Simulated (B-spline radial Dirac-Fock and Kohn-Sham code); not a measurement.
Electron momentum distribution of No⁺: Compton profiles

System: nobelium as No⁺, configuration 1s2 2s2 2p6 3s2 3p6 3d10 4s2 4p6 4d10 4f14 5s2 5p6 5d10 5f13 6s2 6p6 7s2 (an excited configuration).

The computed values come from a B-spline atomic structure program: the impulse approximation on configuration-average Dirac-Fock orbitals. pz is in atomic units of momentum; subshell profiles are per electron, for a selection of subshells; open shells are spread over both j values by their weights.

```csv
pz,J total,J 2p1/2,J 2p3/2,J 5d3/2,J 7s1/2
0.3,10.70,0.0107,0.0135,0.116,0.667
0.4,10.04,0.0107,0.0135,0.116,0.382
0.5,9.539,0.0107,0.0135,0.116,0.199
0.6,9.188,0.0107,0.0135,0.116,0.107
0.8,8.674,0.0107,0.0135,0.116,0.0649
1,8.165,0.0107,0.0135,0.116,0.0627
1.2,7.627,0.0107,0.0135,0.116,0.0501
1.4,7.123,0.0107,0.0135,0.115,0.0328
1.6,6.690,0.0107,0.0135,0.114,0.0189
1.8,6.330,0.0107,0.0135,0.112,0.0104
2,6.024,0.0107,0.0135,0.109,0.00620
2.5,5.366,0.0107,0.0135,0.0995,0.00406
3,4.727,0.0107,0.0135,0.0850,0.00384
4,3.517,0.0107,0.0135,0.0512,0.00174
5,2.666,0.0107,0.0135,0.0248,0.000597
7,1.861,0.0107,0.0135,0.00627,0.000429
10,1.237,0.0106,0.0133,0.00502,0.000107
15,0.6357,0.0103,0.0127,0.00122,5.32e-05
20,0.3679,0.00977,0.0114,0.000416,1.65e-05
30,0.1516,0.00783,0.00798,0.000302,5.52e-06
40,0.07464,0.00557,0.00476,0.000114,2.90e-06
60,0.02509,0.00237,0.00140,1.28e-05,< 1e-6
100,0.006318,0.000432,0.000135,< 1e-6,< 1e-6
```

Q: What is the peak value J(0), and which subshell contributes most to it?

A: J(0) = 12.30. The 7s1/2 subshell gives the largest part, 23 %.

Mean momentum ⟨p⟩ by subshell (a.u.): 1s1/2 138, 2s1/2 48.9, 2p1/2 62.8, 2p3/2 46.7, 3s1/2 23.7, 3p1/2 28.1, 3p3/2 23.3, 3d3/2 28.0, 3d5/2 26.7, 4s1/2 12.7, 4p1/2 14.4, 4p3/2 12.4, 4d3/2 14.1, 4d5/2 13.5, 4f5/2 15.0, 4f7/2 14.7, 5s1/2 6.63, 5p1/2 7.16, 5p3/2 6.21, 5d3/2 6.41, 5d5/2 6.15, 5f5/2 5.23, 5f7/2 5.06, 6s1/2 2.80, 6p1/2 2.84, 6p3/2 2.25, 7s1/2 0.777.
